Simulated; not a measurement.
`C=N[SiH2]Cl` and `C=N[SiH2][AlH][SiH3]` differ in one atom or group.

PBE0-D4/def2-TZVP geometries, multiplicity 1. Each molecule was computed in one conformer, which needn't be the lowest.

| property | `C=N[SiH2]Cl` |
| --- | --- |
| size of the dipole moment (ωB97M-V/def2-TZVPP) / D | 1.21 |
| LUMO energy (B3LYP/def2-TZVPP) / eV | -1.52 |
| HOMO–LUMO gap (PBE/def2-TZVPP) / eV | 3.80 |
| size of the dipole moment (B3LYP/def2-TZVPP) / D | 1.16 |
| LUMO energy (ωB97M-V/def2-TZVPP) / eV | 0.97 |
| HOMO–LUMO gap (B3LYP/def2-TZVPP) / eV | 5.84 |

(1) What does the change do to each property? (Estimate.)

Results:

(1) Computed: 
| property | `C=N[SiH2][AlH][SiH3]` | shift |
| --- | --- | --- |
| size of the dipole moment (ωB97M-V/def2-TZVPP) / D | 1.23 | 0.02 |
| LUMO energy (B3LYP/def2-TZVPP) / eV | -2.51 | -0.99 |
| HOMO–LUMO gap (PBE/def2-TZVPP) / eV | 2.65 | -1.15 |
| size of the dipole moment (B3LYP/def2-TZVPP) / D | 1.17 | 0.01 |
| LUMO energy (ωB97M-V/def2-TZVPP) / eV | -0.68 | -1.65 |
| HOMO–LUMO gap (B3LYP/def2-TZVPP) / eV | 4.41 | -1.43 |

With PBE0 the HOMO rises by 0.49 eV and the LUMO falls by 1.07 eV, so the gap narrows by about 1.56 eV. PBE moves the HOMO by 0.44 eV and ωB97M-V by 0.90 eV. Dipoles are sizes alone; their direction can turn.

B3LYP here is the variant with VWN-RPA as its local correlation; programs differ in this.

Positive LUMOs are unbound, so they and the gaps depend on the basis.

Wall times of runs on species here (8 to 13 atoms): PBE0-D4/def2-TZVPP single point (2 runs), 3.5 to 5 s each on 2 to 4 threads; B97M-V/def2-TZVPP single point, 12 s on 2 threads; PBE0-D4/def2-TZVP vibrational analysis, 2 min on 2 threads; PBE0-D4/def2-TZVP relaxation (2 runs), 37 s to 4 min each on 2 to 4 threads. The processor was Arm Neoverse V1. The hosts were shared, and the program was a development build.
